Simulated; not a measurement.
All-electron atom: Lv in [Rn] 5f14 6d10 7s2 7p3 7d1 (a chosen configuration; the ground configuration is not known).

Method: non-relativistic Kohn-Sham, r2SCAN, spin-polarised, spherical densities, point nucleus; open shells are filled with parallel spins first (spin-orbit coupling, left out, can overturn this in heavy ions); meta-GGA in the generalised Kohn-Sham scheme; relativity is left out, which matters for an element this heavy; computed with a radial shooting solver on a logarithmic mesh with Libxc functionals.

Energy parts (eV):
| part | energy |
|---|---|
| total | -1210709.99 |
| kinetic | 1210521.89 |
| electron-nucleus | -2865754.17 |
| Hartree | 461793.07 |
| exchange-correlation | -17270.78 |

Orbitals (lengths in bohr, moments of r in powers of bohr; <r^-3> diverges for s and p1/2; r(max) is where P^2 peaks):
orbital	occ.	eigenvalue (eV)	<r^-3>	<r^2>	r(max)
1s up	1	-162697.0	-	0.0002263	0.008650
1s down	1	-162697.0	-	0.0002263	0.008650
2s up	1	-29642.57	-	0.003416	0.04650
2s down	1	-29642.56	-	0.003416	0.04650
2p up	3	-28884.95	57940	0.002495	0.03591
2p down	3	-28884.92	57940	0.002495	0.03591
3s up	1	-8115.731	-	0.01988	0.1239
3s down	1	-8115.725	-	0.01988	0.1239
3p up	3	-7727.058	13780	0.01795	0.1156
3p down	3	-7727.040	13780	0.01795	0.1156
3d up	5	-7000.868	2564	0.01332	0.08935
3d down	5	-7000.847	2564	0.01332	0.08935
4s up	1	-2359.989	-	0.08246	0.2623
4s down	1	-2359.968	-	0.08246	0.2623
4p up	3	-2165.948	3984	0.08102	0.2576
4p down	3	-2165.921	3984	0.08102	0.2576
4d up	5	-1801.176	700.1	0.07644	0.2436
4d down	5	-1801.146	700.1	0.07644	0.2436
4f up	7	-1287.685	201.0	0.06421	0.1989
4f down	7	-1287.656	201.0	0.06421	0.1989
5s up	1	-617.7488	-	0.3065	0.5092
5s down	1	-617.6838	-	0.3065	0.5092
5p up	3	-530.3377	1147	0.3201	0.5156
5p down	3	-530.2696	1147	0.3201	0.5156
5d up	5	-370.6002	183.5	0.3527	0.5283
5d down	5	-370.5245	183.6	0.3526	0.5283
5f up	7	-163.1192	42.22	0.4372	0.5508
5f down	7	-163.0210	42.24	0.4370	0.5508
6s up	1	-119.6193	-	1.260	1.003
6s down	1	-119.4522	-	1.261	1.004
6p up	3	-88.5474	248.3	1.441	1.054
6p down	3	-88.4102	247.6	1.441	1.055
6d up	5	-37.5223	29.76	2.111	1.199
6d down	5	-37.2752	30.04	2.071	1.199
7s up	1	-15.4277	-	7.381	2.281
7s down	1	-12.8757	-	7.118	2.244
7p up	3	-8.6401	27.54	10.18	2.612
7p down	0	-5.7474	30.50	9.545	2.577
7d up	1	-0.7075	1.056	48.66	4.087

The highest occupied level is 7d up at -0.707 eV. The configuration is held as typed, so some empty levels lie below it. Virial ratio -V/T = 2.00016. Spin moment in Bohr magnetons: 4. The spin density at the nucleus is -3.218 e/bohr^3 (1s -0.184, 2s 0.020, 3s 0.073, 4s 0.061, 5s 0.154, 6s 0.805, 7s -4.147). Summed over all electrons, <r^2> = 140.6 bohr^2, which gives a Langevin (diamagnetic) susceptibility term of -111 x 10^-6 cm^3/mol.

Time and hardware: the run behind this took 0.26 s of wall time on one thread (processor not recorded).
